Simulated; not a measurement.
Reactions of `[F][Ta](=[S])([Cl])[Cl]`.

Isolated molecules relaxed with PBE0-D4/def2-TZVP; ΔE leaves out vibrations. CCSD(T)/CBS adds triple-zeta CCSD(T) − MP2 to the extrapolated MP2 energy (def2 sets, frozen cores). This one scheme is used for every species. Functionals use def2-TZVPP. def2 core potentials past Kr. For Ta outer-core shells are correlated without core-valence functions, which leaves a few kJ/mol of doubt a bond. Each species was taken in one conformer, which may not be the lowest.

```csv
reaction,B97M-V (kJ/mol),LDA (SPW92) (kJ/mol),r2SCAN-D4 (kJ/mol)
`[F][Ta](=[S])([Cl])[Cl]` + H₂O → `[OH][Ta](=[S])([Cl])[Cl]` + H–F,26,16,23
`[F][Ta](=[S])([Cl])[Cl]` + HCl → `[S]=[Ta]([Cl])([Cl])[Cl]` + H–F,18,11,15
`[F][Ta](=[S])([Cl])[Cl]` + NH₃ → `[NH2][Ta]([F])(=[S])[Cl]` + HCl,58,46,54
`[F][Ta](=[S])([Cl])[Cl]` + CH₄ → `[CH3][Ta](=[S])([Cl])[Cl]` + H–F,194,176,188
`[F][Ta](=[S])([Cl])[Cl]` + NH₃ → `[NH2][Ta](=[S])([Cl])[Cl]` + H–F,74,56,67
`[F][Ta](=[S])([Cl])[Cl]` + CH₄ → `[CH3][Ta]([F])(=[S])[Cl]` + HCl,175,162,171
```

Problem. Give the CCSD(T)/CBS values in the same order. (An estimate is asked.)

Solution. The program gave: 14, 1, 51, 166, 50, 163 kJ/mol.

Largest T1 diagnostic: 0.020, for `[NH2][Ta]([F])(=[S])[Cl]`.

Wall times of runs on species here (2 to 8 atoms): PBE0-D4/def2-TZVPP single point (12 runs), 0.15 to 5.5 s each; CCSD(T)/def2-TZVPP single point (12 runs), 0.25 s to 5.4 min each. They ran on 2 to 4 threads of various AMD EPYC and Arm Neoverse processors (where recorded). Some hosts were shared, and the program was a development build.
